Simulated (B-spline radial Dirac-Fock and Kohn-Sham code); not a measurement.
Method: relaxed Dirac-Fock hole states (ΔSCF) with Breit and QED corrections and a finite nucleus. Computed with a radial B-spline solver. Free neutral atoms.

Q: Order these X-ray lines by photon energy, lowest first.
A. Eu Kα2
B. Au Kα2
C. Gd Kβ2'
D. Am Kα2
E. W Kβ2''
F. Pu Kα1

A: A (40899.7 eV), C (49956.5 eV), B (66985.7 eV), E (69022.6 eV), D (102019.3 eV), F (103725.2 eV).
